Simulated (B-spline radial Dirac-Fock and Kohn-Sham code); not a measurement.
**Magnetic form factor of the 3d shell of At⁶⁶⁺**

System: At⁶⁶⁺, 1s2 2s2 2p6 3s2 3p6 3d1.

Input of the calculation (task.json; shells as n, l, electrons):

```json
{"items": [{
  "Z": 85,
  "q": 66,
  "cfg": [[1, 0, 2], [2, 0, 2], [2, 1, 6], [3, 0, 2], [3, 1, 6], [3, 2, 1]],
  "A": 210,
  "rrms": 5.5391,
  "do": ["scatter"],
  "s": [0.0, 0.07, 0.09, 0.11, 0.13, 0.16, 0.19, 0.24, 0.29, 0.35, 0.42, 0.51, 0.62, 0.75, 0.91, 1.1, 1.33, 1.62, 1.96, 2.38, 2.88, 3.49, 4.23],
  "pz": [0, 0.1, 0.2, 0.3, 0.4, 0.5, 0.6, 0.8, 1.0, 1.2, 1.4, 1.6, 1.8, 2.0, 2.5, 3.0, 4.0, 5.0, 7.0, 10.0, 15.0, 20.0, 30.0, 40.0, 60.0, 100.0],
  "hv_scatter": [1000, 10000, 30000, 50000, 100000, 200000, 500000, 1000000]
}]}
```

Run with: `python xray_run.py task.json out`

These are calculated numbers from a radial finite-basis atomic code; the model is relativistic Hartree-Fock (Dirac-Fock) wave functions, averaged over the configuration. ⟨j_K⟩ is the integral of the 3d radial density with the spherical Bessel function j_K(4πsr), s = sin θ/λ.

| s (Å⁻¹) | ⟨j0⟩ | ⟨j2⟩ | ⟨j4⟩ |
| --- | --- | --- | --- |
| 0 | 1.0000 | 0.0000 | 0.0000 |
| 0.07 | 0.9992 | 0.0003 | 0.0000 |
| 0.09 | 0.9987 | 0.0005 | 0.0000 |
| 0.11 | 0.9980 | 0.0008 | 0.0000 |
| 0.13 | 0.9972 | 0.0011 | 0.0000 |
| 0.16 | 0.9958 | 0.0017 | 0.0000 |
| 0.19 | 0.9941 | 0.0024 | 0.0000 |
| 0.24 | 0.9905 | 0.0038 | 0.0000 |
| 0.29 | 0.9862 | 0.0055 | 0.0000 |
| 0.35 | 0.9800 | 0.0080 | 0.0000 |
| 0.42 | 0.9713 | 0.0114 | 0.0001 |
| 0.51 | 0.9579 | 0.0167 | 0.0001 |
| 0.62 | 0.9385 | 0.0243 | 0.0002 |
| 0.75 | 0.9113 | 0.0348 | 0.0005 |
| 0.91 | 0.8721 | 0.0497 | 0.0011 |
| 1.1 | 0.8187 | 0.0695 | 0.0022 |
| 1.33 | 0.7463 | 0.0953 | 0.0044 |

Radial moments of the shell: ⟨r²⟩ = 0.02241, ⟨r⁴⟩ = 0.0008338, ⟨r⁶⟩ = 4.646e-05 in powers of bohr.
